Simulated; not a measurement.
Values are calculated unless marked as measured or tabulated.
Species: the nobelium ion No86+. Configuration: [Ne] 3s2 3p4 (the NIST ground configuration). Level of theory: scalar-relativistic Kohn-Sham, SCAN, spin-polarised, spherical densities, finite nucleus; open shells are filled with parallel spins first (spin-orbit coupling, left out, can overturn this in heavy ions); meta-GGA in the generalised Kohn-Sham scheme; Fermi nuclear charge, rms radius 5.9 fm (estimated from 0.836 A^(1/3) + 0.57 fm) (a radial shooting solver on a logarithmic mesh with Libxc functionals).

Normalised radial functions P(r) = r R(r), r in bohr:

```
   r/bohr * 2p up, o 2p down, + 3p down (the largest magnitude, 4.42, reaches the edge; | marks zero, & curves that meet)
 0.001287                             +&
 0.001773                             |&
 0.002442                             |&
 0.003362                             |+&
  0.00463                             | + &
 0.006377                             |  +  &
 0.008781                             |    +   &
  0.01209                             |      +     &
  0.01652                             |         +       &
  0.02275                             |           +          &
  0.03133                             |          +               &
  0.04315                             |      +                   &
  0.05942                           + |                    &
  0.08183                +            |            &
   0.1127          +                  |    &
   0.1552              +              |&
   0.2137                      +      &
   0.2943                            +&
   0.4053                             &
```

2p up: eigenvalue -31553 eV, 0 radial nodes, <r> = 0.0464 bohr, 90 % of the charge inside 0.0759 bohr. 2p down: eigenvalue -31540 eV, 0 radial nodes, <r> = 0.0464 bohr, 90 % of the charge inside 0.0759 bohr. 3p down: eigenvalue -13140.5 eV, 1 radial node at r = 0.0554 bohr, <r> = 0.123 bohr, 90 % of the charge inside 0.183 bohr.

Cost: the run behind this took 0.14 s of wall time on one thread (processor not recorded).
